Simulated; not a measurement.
Values are calculated unless marked as measured or tabulated.
All-electron atom: Ra+ in [Rn] 7s1. Level of theory: Dirac Kohn-Sham, PBEsol, spin-unpolarised, spherical densities, finite nucleus; Fermi nuclear charge, rms radius 5.7211 fm (a radial shooting solver on a logarithmic mesh with Libxc functionals).

Radial electron density D(r) = 4 pi r^2 rho(r):

```
   r/bohr * D(r) (the largest magnitude, 166, reaches the edge; | marks zero)
0.0007831 |   *
 0.001078 |      *
 0.001485 |         *
 0.002045 |              *
 0.002816 |                    *
 0.003879 |                            *
 0.005341 |                                    *
 0.007356 |                                          *
  0.01013 |                                           *
  0.01395 |                                         *
  0.01921 |                                      *
  0.02646 |                                          *
  0.03643 |                                                    *
  0.05017 |                                                      *
   0.0691 |                                             *
  0.09515 |                                               *
    0.131 |                                                    *
   0.1805 |                                     *
   0.2485 |                                *
   0.3422 |                                    *
   0.4713 |                    *
    0.649 |           *
   0.8938 |        *
    1.231 |   *
    1.695 | *
    2.334 |*
    3.215 *
    4.427 *
    6.097 *
    8.396 *
    11.56 *
```

D(r) has 4 maxima, at r = 0.00958, 0.0449, 0.125, 0.313 bohr, and minima at 0.0192, 0.0792, 0.224 bohr, inside which lie 2.05, 10.93, 30.15 electrons.

Timing: the run behind this took 0.19 s of wall time on one thread of Arm Neoverse V2. The host was shared with other jobs.
